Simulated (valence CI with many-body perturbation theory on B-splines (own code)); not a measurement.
**Forbidden lines of Md62+**

Level of theory: configuration interaction combined with many-body perturbation theory (CI+MBPT): three valence electrons over a frozen Dirac-Fock core [Kr], a basis of 9 s, 9 p, 10 d, 8 f, 5 g, 3 h, 1 i functions for each j, with the one-electron correlation potential Σ1 (screened to all orders), the two-electron term Σ2, the three-electron term Σ3, Breit, model QED; selected single and double excitations, second order for the rest (own B-spline code, finite nucleus).

No measured spectrum was set against this ion. As an estimate, large intervals hold to a few tenths of a per cent, small ones and those within an open d or f shell to about a per cent. The list stops below the first excitations out of the core. Only levels of the ground parity were solved; by the run's estimate the other parity begins above the list, which can be wrong where configurations are misplaced.

Lines 1 to 36 of 36 in falling wavelength, among levels below 212.57 eV, chosen from the decays that carry over 1 % of a level's rate. Wavelengths and rates use the calculated energies. Electric multipoles are in the length gauge, E1 and E2 with the static RPA response of the core. S is in atomic units (e²a₀⁴ for E2 and M2, e²a₀⁶ for E3), for M1 in squared Bohr magnetons. Weak lines are less certain than strong ones. Lines between different terms over intervals too small for the method are left out, as are lines whose strength nearly cancels. The highest levels of a list are the least certain.

Levels are named by their leading jj configuration (3d3/2^4 stands for four electrons in 3d with j = 3/2), which in mixed levels can hold well under half, so a name can repeat and another be missing. Letters in brackets count levels of one name in rising energy.

```tsv
λ vac (Å)	Upper	Lower	Type	A (s⁻¹)	S (a.u.)
1979	(4d3/2^2 4d5/2) J=9/2	(4d3/2^2 4d5/2) J=5/2 [a]	E2	1.96e-04	5.30e-05
1870	(4d3/2^2 4d5/2) J=7/2	(4d3/2^2 4d5/2) J=5/2 [a]	M1	1.43e+03	2.79e+00
682.2	(4d3/2^2 4d5/2) J=5/2 [b]	(4d3/2^2 4d5/2) J=3/2	M1	5.51e+03	3.89e-01
156.0	(4d3/2 4d5/2^2) J=3/2 [a]	(4d3/2^2 4d5/2) J=5/2 [b]	M1	4.47e+05	2.51e-01
152.2	(4d3/2 4d5/2^2) J=5/2 [a]	(4d3/2^2 4d5/2) J=5/2 [b]	M1	2.14e+06	1.68e+00
141.5	(4d3/2 4d5/2^2) J=7/2 [b]	(4d3/2^2 4d5/2) J=5/2 [b]	M1	7.07e+05	5.94e-01
140.9	(4d3/2 4d5/2^2) J=5/2 [b]	(4d3/2^2 4d5/2) J=5/2 [b]	M1	2.60e+06	1.62e+00
140.3	(4d3/2 4d5/2^2) J=7/2 [a]	(4d3/2^2 4d5/2) J=7/2	M1	2.60e+06	2.13e+00
138.1	(4d3/2^2 4d5/2) J=5/2 [a]	(4d3/2^3) J=3/2	M1	8.08e+06	4.73e+00
135.1	(4d3/2 4d5/2^2) J=9/2	(4d3/2^2 4d5/2) J=7/2	M1	2.88e+06	2.64e+00
134.6	(4d3/2 4d5/2^2) J=9/2	(4d3/2^2 4d5/2) J=9/2	M1	5.09e+06	4.60e+00
133.3	(4d3/2^2 4d5/2) J=3/2	(4d3/2^3) J=3/2	M1	6.25e+06	2.19e+00
131.6	(4d3/2 4d5/2^2) J=3/2 [a]	(4d3/2^2 4d5/2) J=1/2	M1	1.54e+06	5.22e-01
130.5	(4d3/2 4d5/2^2) J=7/2 [a]	(4d3/2^2 4d5/2) J=5/2 [a]	M1	1.08e+07	7.13e+00
129.0	(4d3/2 4d5/2^2) J=1/2	(4d3/2^2 4d5/2) J=1/2	M1	9.22e+06	1.47e+00
128.9	(4d3/2 4d5/2^2) J=5/2 [a]	(4d3/2^2 4d5/2) J=7/2	M1	3.16e+05	1.50e-01
128.6	(4d3/2^2 4d5/2) J=7/2	(4d3/2^3) J=3/2	E2	1.03e+04	2.58e-03
128.5	(4d3/2^2 4d5/2) J=1/2	(4d3/2^3) J=3/2	M1	2.30e+06	3.62e-01
128.5	(4d3/2^2 4d5/2) J=1/2	(4d3/2^3) J=3/2	E2	2.49e+04	1.56e-03
127.0	(4d3/2 4d5/2^2) J=3/2 [a]	(4d3/2^2 4d5/2) J=3/2	M1	8.78e+06	2.66e+00
126.8	(4d3/2 4d5/2^2) J=11/2	(4d3/2^2 4d5/2) J=9/2	M1	2.99e+06	2.71e+00
124.5	(4d3/2 4d5/2^2) J=1/2	(4d3/2^2 4d5/2) J=3/2	M1	6.21e+05	8.90e-02
124.5	(4d3/2 4d5/2^2) J=5/2 [a]	(4d3/2^2 4d5/2) J=3/2	M1	5.20e+06	2.23e+00
123.7	(4d3/2 4d5/2^2) J=3/2 [b]	(4d3/2^2 4d5/2) J=5/2 [b]	M1	4.56e+06	1.28e+00
122.9	(4d3/2 4d5/2^2) J=3/2 [a]	(4d3/2^2 4d5/2) J=5/2 [a]	M1	3.69e+06	1.02e+00
121.1	(4d3/2 4d5/2^2) J=7/2 [b]	(4d3/2^2 4d5/2) J=7/2	M1	1.62e+06	8.53e-01
120.7	(4d3/2 4d5/2^2) J=5/2 [b]	(4d3/2^2 4d5/2) J=7/2	M1	2.17e+06	8.50e-01
120.6	(4d3/2 4d5/2^2) J=7/2 [b]	(4d3/2^2 4d5/2) J=9/2	M1	1.23e+06	6.39e-01
120.6	(4d3/2 4d5/2^2) J=5/2 [a]	(4d3/2^2 4d5/2) J=5/2 [a]	M1	8.92e+05	3.48e-01
113.7	(4d3/2 4d5/2^2) J=7/2 [b]	(4d3/2^2 4d5/2) J=5/2 [a]	M1	2.14e+05	9.31e-02
113.4	(4d3/2 4d5/2^2) J=5/2 [b]	(4d3/2^2 4d5/2) J=5/2 [a]	M1	1.59e+05	5.14e-02
111.5	(4d3/2^2 4d5/2) J=5/2 [b]	(4d3/2^3) J=3/2	M1	4.89e+05	1.51e-01
111.5	(4d3/2^2 4d5/2) J=5/2 [b]	(4d3/2^3) J=3/2	E2	1.09e+04	1.00e-03
107.8	(4d3/2 4d5/2^2) J=3/2 [b]	(4d3/2^2 4d5/2) J=1/2	M1	8.51e+04	1.58e-02
104.7	(4d3/2 4d5/2^2) J=3/2 [b]	(4d3/2^2 4d5/2) J=3/2	M1	5.21e+05	8.86e-02
101.9	(4d3/2 4d5/2^2) J=3/2 [b]	(4d3/2^2 4d5/2) J=5/2 [a]	M1	1.01e+06	1.58e-01
```

The calculation behind this needed 52 s on one thread of Arm Neoverse V2. The host was shared with other jobs, which can slow a run.
